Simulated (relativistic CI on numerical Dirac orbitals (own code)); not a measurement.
**Judd-Ofelt analysis for Md5+**

Calculated at this level of theory: Dirac-Coulomb-Breit CI, KLI orbitals optimised for each configuration, model QED, valence Slater integrals scaled by 0.8 (own radial code, finite nucleus).

Configuration 5f10 alone, in intermediate coupling. Take Ω₂ = 7.76, Ω₄ = 5.62, Ω₆ = 3.87 (10⁻²⁰ cm²) and refractive index n = 1.77 as given. A_ED = 64π⁴e²ν³ n(n² + 2)²/[27h(2J + 1)] Σ Ω_λ |U^λ|², in Gaussian units with ν in cm⁻¹, and A_MD is n³ times the free-ion magnetic-dipole rate; a dash marks a rate that is forbidden or under 2 % of the level's free-ion decay.

Emitting level 5I_7 at 14737 cm⁻¹ (radiative decay alone: multiphonon quenching in a host is left out, and the level can lie too high or too low):

```tsv
To	ν (cm⁻¹)	U² squared	U⁴ squared	U⁶ squared	Free-ion A(M1) (s⁻¹)
5I_8	14737	0.0163	0.1016	1.2063	125
3G_5	2328	0.0348	0.1053	0.5853	-
```

(1) Give the rates, branching ratios and the radiative lifetime.

Answers

(1) The rates are:

```csv
To,λ (nm),A_ED (s⁻¹),A_MD (s⁻¹),β (%)
5I_8,679,4290,693,99.8
3G_5,4296,9.86,0,0.2
```

τ_rad = 2.00e-04 s. Computed level positions enter as ν³, so measured ones would change the rates. For the strongest line (679 nm) and an assumed effective width Δλ = 14 nm (300 cm⁻¹), the Füchtbauer-Ladenburg formula σ = λ⁴A/(8πcn²Δλ) gives a peak emission cross-section of 3.2 × 10⁻²⁰ cm².

Cost: the run behind this needed 0.19 s of wall time on one thread (processor not recorded).
